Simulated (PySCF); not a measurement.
# Removing an electron from Hf(C5H4F)Cl3

Hf(C5H4F)Cl3, C5H4Cl3FHf (singlet state).
Cartesian coordinates in Å at the PBE0-D3(BJ)/def2-SVP level; atoms count from 1:
```
atom  x, y, z in Å
Hf1    0.0688    0.0586   -1.3595
C2     0.4037   -1.0953    0.8815
F3     0.9152   -2.3114    0.9063
C4     1.1534    0.0987    0.9045
C5     0.2166    1.1655    0.8427
C6    -1.0838    0.6145    0.7588
C7    -0.9714   -0.8005    0.7617
H8     2.2365    0.1732    0.9767
H9     0.4623    2.2272    0.8419
H10   -2.0130    1.1774    0.6812
H11   -1.7768   -1.5300    0.7036
Cl12   2.2859    0.0478   -2.1493
Cl13  -0.9521    1.9318   -2.3473
Cl14  -0.9648   -1.8013   -2.3596
```

Level: B3LYP/def2-SVPD (PySCF). Frontier orbitals with their largest atomic shares (Löwdin; up to four atoms above 4 %):

```json
{"orbital": "HOMO−3", "ε (eV)": "-9.17", "main atoms": "Cl13 31 %, Cl14 27 %, Cl12 25 %, Hf1 6 %"}
{"orbital": "HOMO−2", "ε (eV)": "-8.82", "main atoms": "Cl14 35 %, Cl12 32 %, Cl13 30 %"}
{"orbital": "HOMO−1", "ε (eV)": "-8.01", "main atoms": "C7 18 %, Cl12 17 %, C4 17 %, Cl14 14 %"}
{"orbital": "HOMO", "ε (eV)": "-7.75", "main atoms": "?"}
{"orbital": "LUMO", "ε (eV)": "-2.18", "main atoms": "Hf1 50 %, Cl13 12 %, C5 8 %, Cl12 8 %"}
{"orbital": "LUMO+1", "ε (eV)": "-2.04", "main atoms": "Hf1 56 %, Cl14 12 %, Cl12 9 %, C2 6 %"}
{"orbital": "LUMO+2", "ε (eV)": "-1.70", "main atoms": "Hf1 66 %, Cl13 9 %, Cl12 8 %, Cl14 8 %"}
```

Q: What vertical ionisation energy does ΔSCF give, and how far is −ε(HOMO) from it?

A: ΔSCF: 9.57 eV (923 kJ/mol; threshold wavelength 130 nm); ⟨S²⟩ of the doublet left behind is 0.758, against 0.75 for a pure doublet. −ε(HOMO) is 7.75 eV, 1.82 eV below it. In exact Kohn–Sham theory the two would be equal; B3LYP (global hybrid, 20 % exact exchange) falls short of its own ΔSCF value by 19 %.

Q: On which atoms does the HOMO lie?

A: C2 (carbon bonded to 2 C, F and Hf) 18 %, C5 (carbon bonded to 2 C, Hf and H) 15 %, C6 (carbon bonded to 2 C, Hf and H) 15 %, Cl13 (chlorine bonded to Hf) 13 %, so no atom holds as much as 40 %. The HOMO−1 lies 0.26 eV lower.

Q: And the vertical electron affinity, the fundamental gap, Mulliken's electronegativity and the hardness (with the factor ½)?

A: EA = 0.48 eV by ΔSCF (−ε(LUMO) = 2.18 eV). IE − EA = 9.09 eV against an orbital gap of 5.57 eV; (IE + EA)/2 = 5.03 eV; (IE − EA)/2 = 4.54 eV. Parr's electrophilicity index (IE + EA)²/[8(IE − EA)] is 1.39 eV.

Q: What kinetic energy would electrons from this vertical process carry with 118.2 nm light (10.49 eV)?

A: 10.49 − 9.57 = 0.92 eV.

Q: What total energies stand behind the ΔSCF value?

A: E(N) = -1721.09873 Eh and E(N − 1) = -1720.74703 Eh at the same geometry, 0.35170 Eh apart. With one more electron, E(N + 1) = -1721.11647 Eh.

Q: Shift the occupied levels rigidly so that −ε(HOMO) equals the ΔSCF value. What binding energies result?

A: The shift is +1.82 eV: HOMO 9.57, HOMO−1 9.83, HOMO−2 10.64, HOMO−3 10.99 eV. A rigid shift is only a rough guide to the deeper ionisations.

Q: How many of the 10 lowest singlet excitations (vertical TDDFT, same level) lie below the ionisation energy?

A: All 10; they run from 4.60 to 6.00 eV.

Geometry: PBE0-D3(BJ)/def2-SVP; no solvent, vibrations or thermal averaging. Atoms past krypton carry effective core potentials; spin–orbit coupling is left out.

Timing: the TDDFT B3LYP/def2-SVPD run behind this (14 atoms in its input) took 12 min on one thread of AMD EPYC, with a peak memory of 1.5 GiB. The host was shared with other jobs, which can slow a run.
